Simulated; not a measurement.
Hf I, 72 electrons, occupied as [Xe] 4f14 5d2.5 6s1.5 (fractional occupations, a model configuration). Calculated with a radial shooting solver on a logarithmic mesh with Libxc functionals: Dirac Kohn-Sham, PBE, spin-unpolarised, spherical densities, finite nucleus; open shells are shared between the two j in proportion to 2j + 1; Fermi nuclear charge, rms radius 5.347 fm.

Normalised radial functions P(r) = r R(r) (large component), r in bohr:

r            5p1/2   4f5/2   4f7/2
0.0006946   0.0035  0.0000  0.0000
0.001105    0.0058  0.0000  0.0000
0.001757    0.0097  0.0000  0.0000
0.002794    0.0169  0.0000  0.0000
0.004409    0.0300  0.0000  0.0000
0.007011    0.0545  0.0000  0.0000
0.01115     0.0973  0.0001  0.0001
0.01774     0.1622  0.0006  0.0005
0.02821     0.2316  0.0030  0.0027
0.04486     0.2325  0.0142  0.0131
0.07135     0.0465  0.0587  0.0554
0.1126     -0.2750  0.1973  0.1891
0.179      -0.2692  0.5244  0.5089
0.2847      0.3243  0.9911  0.9717
0.4528      0.4097  1.2378  1.2259
0.7202     -0.5359  0.9972  1.0000
1.145      -1.0235  0.5402  0.5518
1.822      -0.5625  0.1958  0.2061
2.874      -0.1207  0.0457  0.0506
4.571      -0.0076  0.0055  0.0066
7.27       -0.0001  0.0002  0.0003
11.56      0.0000  0.0000  0.0000

5p1/2: eigenvalue -40.433 eV, 3 radial nodes at r = 0.0765, 0.227, 0.569 bohr, <r> = 1.27 bohr, 90 % of the charge inside 1.86 bohr. 4f5/2: eigenvalue -17.018 eV, 0 radial nodes, <r> = 0.671 bohr, 90 % of the charge inside 1.14 bohr. 4f7/2: eigenvalue -15.275 eV, 0 radial nodes, <r> = 0.684 bohr, 90 % of the charge inside 1.16 bohr.

Cost: the calculation behind this took 0.18 s (wall time) on one thread (processor not recorded).
